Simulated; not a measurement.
Series: 14-atom H-ended GeSn nanodots. All species are isolated molecules in the gas phase. Each species was relaxed from one start; no search for lower structures was made at this level. In the def2 sets, Sn carries a core potential, while Ge is treated with all its electrons. All members: neutral, multiplicity 1. Level: PBE-D3(BJ)/def2-SVP.  The sites of the replaced atoms aren't shown; other arrangements give other values. The ionisation energy is E(N − 1 electrons) − E(N electrons) at the parent's geometry.

```json
[
 {"species": "Ge14H20 nanodot", "k (number of Sn atoms)": "0", "vertical ionisation energy (Delta-SCF) (eV)": "7.68"},
 {"species": "Ge13Sn1H20 nanodot, form with Sn on one chosen set of sites", "k (number of Sn atoms)": "1", "vertical ionisation energy (Delta-SCF) (eV)": "withheld"},
 {"species": "Ge12Sn2H20 nanodot, form with Sn on one chosen set of sites", "k (number of Sn atoms)": "2", "vertical ionisation energy (Delta-SCF) (eV)": "7.61"},
 {"species": "Ge11Sn3H20 nanodot, form with Sn on one chosen set of sites", "k (number of Sn atoms)": "3", "vertical ionisation energy (Delta-SCF) (eV)": "7.56"},
 {"species": "Ge10Sn4H20 nanodot, form with Sn on one chosen set of sites", "k (number of Sn atoms)": "4", "vertical ionisation energy (Delta-SCF) (eV)": "7.56"},
 {"species": "Ge6Sn8H20 nanodot, form with Sn on one chosen set of sites", "k (number of Sn atoms)": "8", "vertical ionisation energy (Delta-SCF) (eV)": "7.44"}
]
```

Problem. Fit vertical ionisation energy (Delta-SCF) = a + b·x to the 5 complete rows by least squares, with x = k, the number of Sn atoms. Give a, b and the rms residual, and predict the withheld value.

Solution. Means of the 5 rows: x̄ = 3.4, ȳ = 7.57 eV. Σ(x − x̄)² = 35.2 and Σ(x − x̄)(y − ȳ) = -1.03, so b = -0.029 and a = ȳ − b·x̄ = 7.669 eV. The rms residual is about 0.01 eV. At x = 1 the line gives 7.64 eV. The run for Ge13Sn1H20 nanodot, form with Sn on one chosen set of sites gave 7.64 eV, so the line is off by 0.00 eV, within twice the rms residual.

Codes: unnamed code.
